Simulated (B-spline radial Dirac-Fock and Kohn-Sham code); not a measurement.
Calculated with a radial atomic solver, using ΔSCF Dirac-Fock with Breit, self-energy and vacuum polarisation, finite nucleus, configuration average. No correlation.

**Question.** Identify the element and charge state from the binding energies below (tabulated ground configuration; the least bound level is included).

```
level  binding energy (eV)
    K              27398.2
   L1               4694.3
   L2               4401.5
   L3               4210.8
   M1               1390.5
   M2               1273.0
 M4,5               1033.0
```

**Answer.** Cd²¹⁺: Z = 48 with 27 electrons, [Ar] 3d9. The hydrogen-like estimate √(E/Ry) = 44.9 for the K level lies 3.1 below Z (screening lowers it, relativity raises it); the outermost level, at 1033.0 eV, fixes the charge.

**Question.** Identify the element and charge state from the binding energies below (tabulated ground configuration; the least bound level is included).

| level | binding energy (eV) |
| --- | --- |
| L2 | 30919.2 |
| L3 | 24511.6 |
| N1 | 4469.8 |
| N2 | 4265.7 |
| N4 | 3466.0 |
| N5 | 3375.7 |
| N6,7 | 3003.8 |

**Answer.** No⁵³⁺: Z = 102 with 49 electrons, [Kr] 4d10 4f3.

**Question.** Identify the element and charge state from the binding energies below (tabulated ground configuration; the least bound level is included).

```tsv
level	binding energy (eV)
2p3/2	22028.8
3s	8594.0
3p3/2	6868.4
3d5/2	5977.5
4p3/2	2824.9
4d5/2	2452.5
4f	2057.5
```

**Answer.** Es⁴²⁺: Z = 99 with 57 electrons, [Kr] 4d10 4f11.
